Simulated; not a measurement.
The numbers below are computed, except where a source is named.
The iodine ion I2+, 51 electrons, occupied as [Kr] 4d9 5s2 5p3 5d1 (not the ground configuration). Code: a radial shooting solver on a logarithmic mesh with Libxc functionals. Model: scalar-relativistic Kohn-Sham, B86b exchange with PBE correlation, spin-polarised, spherical densities, finite nucleus; open shells are filled with parallel spins first (spin-orbit coupling, left out, can overturn this in heavy ions); Fermi nuclear charge, rms radius 4.75 fm.

Radial electron density D(r) = 4 pi r^2 rho(r):

r (bohr)  D(r) (e/bohr)   spin D(r)
0.00308           12.47   -0.000167
0.003557          15.46   -0.000192
0.004108          19.02   -0.000211
0.004745          23.18   -0.000214
0.005524          28.24   -0.000184
0.006379          33.64  -0.0000979
0.007367          39.52   0.0000866
0.008577          46.04    0.000458
0.009905          52.22     0.00108
0.01144           58.02     0.00211
0.01332           63.23     0.00387
0.01538           66.82     0.00647
0.01776           68.69      0.0103
0.02068           68.63      0.0163
0.02388           66.83      0.0243
0.02758           64.01      0.0349
0.03211           61.13      0.0491
0.03708           59.94      0.0654
0.04282           61.48      0.0833
0.04985           66.67       0.102
0.05757           74.23       0.118
0.06649           82.31       0.131
0.0774            88.20       0.143
0.08939           88.65       0.160
0.1032            83.40       0.193
0.1192            74.54       0.256
0.1388            65.96       0.363
0.1603            62.95       0.486
0.1851            66.13       0.585
0.2155            72.43       0.591
0.2489            74.71       0.459
0.2874            68.61       0.226
0.3346            53.80      0.0163
0.3865            37.94      0.0431
0.4463            27.15       0.395
0.5196            24.15        1.02
0.6001            26.26        1.56
0.693             27.78        1.76
0.8068            25.24        1.54
0.9317            19.53        1.17
1.076             13.33       0.990
1.253             8.561        1.21
1.447             6.113        1.71
1.671             4.895        2.17
1.945             3.962        2.32
2.246             2.990        2.05
2.594             1.989        1.52
2.996             1.157       0.966
3.488            0.5740       0.516
4.028            0.2675       0.253
4.652            0.1138       0.111
5.416           0.04049      0.0402
6.254           0.01269      0.0127
7.223          0.003128     0.00313
8.409         0.0005156    0.000516

D(r) has 4 maxima, at r = 0.0191, 0.0839, 0.243, 0.687 bohr, and minima at 0.0371, 0.159, 0.511 bohr, inside which lie 1.98, 11.14, 28.98 electrons.

The run behind this took 5.2 s of wall time on one thread (processor not recorded).
